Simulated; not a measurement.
Results of a calculation; reference values are marked as such.
No LXIII, 40 electrons, occupied as [Kr] 4d4.

Level of theory: Dirac Kohn-Sham, exchange-only PBE, spin-unpolarised, spherical densities, finite nucleus; open shells fill j = l - 1/2 first; Fermi nuclear charge, rms radius 5.9 fm (estimated from 0.836 A^(1/3) + 0.57 fm) (a radial shooting solver on a logarithmic mesh with Libxc functionals).

Energy parts (eV):
total: -914540.48
kinetic: 1219760.89
electron-nucleus: -2285630.62
Hartree: 162983.00
exchange: -11653.74

Orbitals (lengths in bohr, moments of r in powers of bohr):
orbital  occ.  eigenvalue (eV)      <r>  <1/r>
1s1/2       2        -153123.1  0.01162  149.4
2s1/2       2        -32720.42  0.04782  38.82
2p1/2       2        -31839.43  0.03802  38.93
2p3/2       4        -25346.82  0.04969  25.73
3s1/2       2        -11100.06   0.1240  14.09
3p1/2       2        -10698.12   0.1156  14.02
3p3/2       4        -9120.196   0.1354  10.52
3d3/2       4        -8507.820   0.1159  10.39
3d5/2       6        -8206.517   0.1215  9.775
4s1/2       2        -5178.968   0.2507  6.586
4p1/2       2        -4995.818   0.2453  6.511
4p3/2       4        -4467.612   0.2747  5.292
4d3/2       4        -4193.545   0.2613  5.168
4d5/2       0        -4091.415   0.2690  4.947
5s1/2       0        -2978.317   0.4296  3.724
5p1/2       0        -2888.719   0.4278  3.679
5p3/2       0        -2656.156   0.4660  3.144

The highest occupied level is 4d3/2 at -4193.5 eV. For comparison, the ionisation energy in NIST's Atomic Spectra Database is 4234 eV (theoretical). In exact Kohn-Sham theory the highest level is minus the ionisation energy, but local and semilocal functionals leave it too shallow, through self-interaction and a potential that decays too fast; potentials with the right tail come closer. The density falls to 0.001 e/bohr^3 at r = 0.74 bohr.

Beside tabulated values, note that spin-unpolarised runs miss the spin-polarisation part of the exchange energy of open shells.

The run behind this took 0.11 s of wall time on one thread (processor not recorded).
